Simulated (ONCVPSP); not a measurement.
**An odd input for ONCVPSP 4.0.1 (francium (Fr))**

Command:

```bash
oncvpsp.x < Fr.dat > Fr.out
```

Input:

```
# ATOM AND REFERENCE CONFIGURATION
# atsym  z   nc   nv     iexc    psfile
  Fr 87.00   14    1  -001012      upf
#
#   n    l    f
    1    0    2.00
    2    0    2.00
    2    1    6.00
    3    0    2.00
    3    1    6.00
    3    2   10.00
    4    0    2.00
    4    1    6.00
    4    2   10.00
    4    3   14.00
    5    0    2.00
    5    1    6.00
    5    2   10.00
    6    0    2.00
    6    1    6.00
#
# PSEUDOPOTENTIAL AND OPTIMIZATION
# lmax
    2
#
#   l,   rc,      ep,       ncon, nbas, qcut
    0    2.50    0.00    4    8    5.00
    1    2.65    0.00    4    7    4.90
    2    2.70    0.17    4    8    3.70
#
# LOCAL POTENTIAL
# lloc, lpopt,  rc(5),   dvloc0
    4    4    1.90    1.00
#
# VANDERBILT-KLEINMAN-BYLANDER PROJECTORs
# l, nproj, debl
    0    3    2.40
    1    1    0.80
    2    2    3.00
#
# MODEL CORE CHARGE
# icmod, fcfact, rcfact
    0    0.00    0.00
#
# LOG DERIVATIVE ANALYSIS
# epsh1, epsh2, depsh
   -3.00    5.00    0.02
#
# OUTPUT GRID
# rlmax, drl
    6.00    0.01
#
# TEST CONFIGURATIONS
# ncnf
    4
# nvcnf
#   n    l    f
    3
    6    0    2.00
    6    1    6.00
    7    0    1.00
#
    3
    6    0    2.00
    6    1    6.00
    7    0    0.50
#
    3
    6    0    2.00
    6    1    6.00
    7    1    1.00
#
    3
    6    0    2.00
    6    1    5.00
    7    0    1.00
#
```

This is an input that runs to its end, with one change: 1 shell moved into the core by nc and nv alone.

How does the run end?

The program refuses the input: "test_data: negative ion, test configuration 1".

```
ONCVPSP  (Optimized Norm-Conservinng Vanderbilt PSeudopotential)
scalar-relativistic version 4.0.1

test_data: negative ion, test configuration   1
test_data: negative ion, test configuration   2
test_data: negative ion, test configuration   3
test_data: negative ion, test configuration   4
ERROR: test_data found   4 ERROR; stopping
```
